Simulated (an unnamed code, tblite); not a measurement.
Two members of one family (Tetraazaporphyrin complexes), computed with the unnamed code in the gas phase; def2 core potentials for Rh, no spin–orbit coupling. Binding counts from free atoms in the multiplicity of their measured ground term, without zero-point energy. Singlets are spin-restricted. Sets without diffuse functions give affinities that are too small. Names give formal oxidation states. A dash marks a value that wasn't run or was left out as unsound. The structures are stationary points that may keep the symmetry of their start. Remarks come from the PBE and PBE0 runs and from stability tests at other levels; not every state was tested. HOMO above LUMO (over both spins in singlets and doublets, within one spin in higher multiplets; at PBE or PBE0), or a gap under 0.15 eV within one spin, warns that the state may not be the lowest or that an electron is smeared out.

First: RhCl tetraazaporphyrin (singlet, charge 0, PBE-D4/def2-SVP geometry).

```tsv
atom	x (Å)	y (Å)	z (Å)
C1	-0.978	3.521	-2.135
C2	-1.430	3.882	-0.894
C3	-1.193	2.752	0.001
N4	-1.493	2.745	1.298
C5	-1.284	1.707	2.105
C6	-1.621	1.689	3.526
C7	-1.247	0.466	4.018
C8	-0.674	-0.291	2.908
N9	-0.188	-1.526	3.014
C10	0.324	-2.215	1.997
C11	0.848	-3.574	2.103
C12	1.300	-3.935	0.861
C13	1.063	-2.805	-0.033
N14	1.390	-2.786	-1.322
C15	1.162	-1.756	-2.135
C16	1.512	-1.733	-3.553
C17	1.138	-0.510	-4.045
C18	0.551	0.242	-2.938
N19	0.085	1.485	-3.039
C20	-0.455	2.163	-2.029
N21	-0.627	1.727	-0.731
N22	0.565	-0.555	-1.812
N23	0.451	-1.798	0.687
N24	-0.738	0.485	1.769
H25	-0.987	4.093	-3.069
H26	-1.896	4.819	-0.570
H27	-2.092	2.530	4.045
H28	-1.340	0.069	5.035
H29	0.846	-4.150	3.034
H30	1.756	-4.875	0.535
H31	1.981	-2.576	-4.071
H32	1.227	-0.114	-5.062
Rh33	-0.005	-0.003	-0.002
Cl34	2.049	0.828	0.503
```

```csv
level,HOMO (eV),LUMO (eV),gap (eV),vertical IE (eV),vertical EA (eV),binding per atom (eV)
PBE-D4/def2-SVP,-5.68,-4.34,1.34,–,–,5.77
PBE-D4/def2-TZVP,-5.73,-4.41,1.32,7.67,2.42,5.66
r2SCAN-D4/def2-TZVP,-5.93,-4.32,1.61,7.63,2.46,5.36
r2SCANh-D4/def2-TZVP,-6.15,-3.94,2.21,7.59,2.45,5.29
PBE0-D4/def2-TZVP,-6.37,-3.41,2.96,7.59,2.40,5.43
```

Metal–donor distances: 4 × N 1.98 Å, 1 × Cl 2.27 Å. The relaxed triplet lies at 0.80 eV (r2SCAN-D4/def2-TZVP) to 0.93 eV (PBE0-D4/def2-TZVP) from the singlet. Remarks: restricted SCF unstable in HF, gap within one spin near zero at PBE or PBE0 (+1 doublet), gap within one spin near zero at PBE or PBE0 (-1 doublet).

Second: CoCl tetraazaporphyrin (singlet, charge 0, PBE-D4/def2-SVP geometry).

```xyz
34

C     2.732    0.191   -3.164
C     3.560    0.535   -2.134
C     2.746    0.554   -0.929
N     3.249    0.833    0.264
C     2.487    0.841    1.348
C     3.013    1.142    2.670
C     1.968    1.041    3.543
C     0.799    0.678    2.759
N    -0.391    0.482    3.307
C    -1.441    0.150    2.570
C    -2.759   -0.071    3.146
C    -3.587   -0.413    2.115
C    -2.779   -0.402    0.906
N    -3.277   -0.710   -0.282
C    -2.519   -0.694   -1.370
C    -3.038   -1.031   -2.687
C    -1.993   -0.931   -3.560
C    -0.831   -0.533   -2.781
N     0.365   -0.362   -3.325
C     1.408   -0.002   -2.593
N     1.430    0.250   -1.232
N    -1.177   -0.367   -1.451
N    -1.479   -0.030    1.198
N     1.128    0.586    1.418
H     2.947    0.068   -4.231
H     4.630    0.767   -2.137
H     4.063    1.396    2.851
H     1.939    1.190    4.628
H    -2.970    0.037    4.215
H    -4.655   -0.657    2.120
H    -4.084   -1.302   -2.866
H    -1.959   -1.099   -4.642
Co    0.003   -0.017    0.003
Cl    0.473   -2.118    0.322
```

Problem. What does the change do? Estimate second minus first.

Solution. 
| level | Δ HOMO (eV) | Δ LUMO (eV) | Δ gap (eV) | Δ vertical IE (eV) | Δ vertical EA (eV) | Δ binding per atom (eV) |
| --- | --- | --- | --- | --- | --- | --- |
| PBE-D4/def2-SVP | 0.20 | -0.14 | -0.34 | – | – | 0.00 |
| PBE-D4/def2-TZVP | 0.08 | -0.22 | -0.30 | -0.03 | 0.28 | -0.02 |
| r2SCAN-D4/def2-TZVP | 0.03 | -0.16 | -0.19 | -0.05 | 0.27 | -0.01 |
| r2SCANh-D4/def2-TZVP | 0.06 | -0.08 | -0.13 | – | 0.31 | -0.01 |
| PBE0-D4/def2-TZVP | 0.06 | -0.02 | -0.08 | – | 0.42 | -0.02 |

Metal–donor distances: 4 × N 1.90 Å, 1 × Cl 2.18 Å. The relaxed triplet lies at 0.05 eV (PBE0-D4/def2-TZVP) to 0.47 eV (LDA (SPW92)/def2-TZVP) from the singlet, nearly a tie at some levels. The relaxed quintet lies at 0.39 eV (PBE0-D4/def2-TZVP) to 1.61 eV (LDA (SPW92)/def2-TZVP) from the singlet. Remarks: restricted SCF unstable in HF, gap within one spin near zero at PBE or PBE0 (+1 doublet), spin-contaminated (⟨S²⟩ up to 1.06) (+1 doublet), spin-contaminated (⟨S²⟩ up to 0.84) (-1 doublet).

Timing (inputs of 34 atoms), on AMD EPYC 7R13: PBE-D4/def2-SVP single point in the unnamed code (2 runs), 8 to 11 s each on one NVIDIA H100 GPU, with 2 threads; PBE0-D4/def2-SVP single point in the unnamed code (2 runs), 10 to 11 s each on one NVIDIA H100 GPU, with 2 threads; PBE-D4/def2-TZVP single point in the unnamed code (9 runs), 11 to 44 s each on one NVIDIA H100 GPU, with 2 threads; r2SCAN-D4/def2-TZVP single point in the unnamed code (9 runs), 12 to 53 s each on one NVIDIA H100 GPU, with 2 threads; r2SCANh-D4/def2-TZVP single point in the unnamed code (8 runs), 12 to 39 s each on one NVIDIA H100 GPU, with 2 threads; PBE-D4/def2-SVP relaxation in the unnamed code (2 runs), 25 to 40 s each on one NVIDIA H100 GPU, with 2 threads. The times give a sense of scale, and aren't a controlled comparison. The hosts and some GPUs were shared, and the unnamed code was a development build.
